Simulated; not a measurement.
Calculated with an electronic-structure code (gas phase, PBE0-D4/def2-TZVP geometries, no zero-point term in ΔE). CCSD(T)/CBS adds triple-zeta CCSD(T) − MP2 to the extrapolated MP2 energy (def2 sets, frozen cores). This one scheme is used for every species. Functionals use def2-TZVPP. B3LYP here is the variant with VWN-RPA as its local correlation; programs differ in this. One conformer a species, not always the lowest.

Reaction (formal exchange of groups at the Si–Si bond): `O[SiH2][SiH2]O[SiH3]` + `C[SiH2]O` → `O[SiH2]C[SiH2]O` + `[SiH3]O[SiH3]`

(1) Is it downhill or uphill in electronic energy at CCSD(T)/CBS, and by how much? (Estimate.)

(2) What do these levels give: PBE-D4, PBE0-D4, ωB97X-V, ωB97M-V, PBE, B3LYP, HF/def2-TZVPP, CCSD/def2-TZVPP, CCSD(T)/def2-TZVPP, HF/def2-QZVPP, MP2/def2-QZVPP, CCSD/CBS(def2)? (An estimate is asked.)

Largest T1 diagnostic among the species: 0.012.

Answers

(1) The program gave: Downhill: ΔE = -9.5 kcal/mol.

(2) The program gave: PBE-D4 -5.4, PBE0-D4 -7.0, ωB97X-V -8.8, ωB97M-V -10.5, PBE -5.2, B3LYP -7.6, HF/def2-TZVPP -10.4, CCSD/def2-TZVPP -9.9, CCSD(T)/def2-TZVPP -9.9, HF/def2-QZVPP -10.4, MP2/def2-QZVPP -11.4, CCSD/CBS(def2) -9.5 kcal/mol.

From PBE to PBE0 (25 % exact exchange), in def2-TZVPP and without D4, ΔE moves by −1.7 kcal/mol.

Wall-clock times of runs on species here (9 to 13 atoms): PBE-D4/def2-TZVPP single point (4 runs), 1.1 to 4.2 s each on 2 to 4 threads, plus one NVIDIA H100 GPU for one of the runs; PBE0-D4/def2-TZVP vibrational analysis (3 runs), 40 s to 4 min each on 2 to 4 threads. They ran on various AMD EPYC and Arm Neoverse processors (where recorded). Some hosts and some GPUs were shared, and the program was a development build.
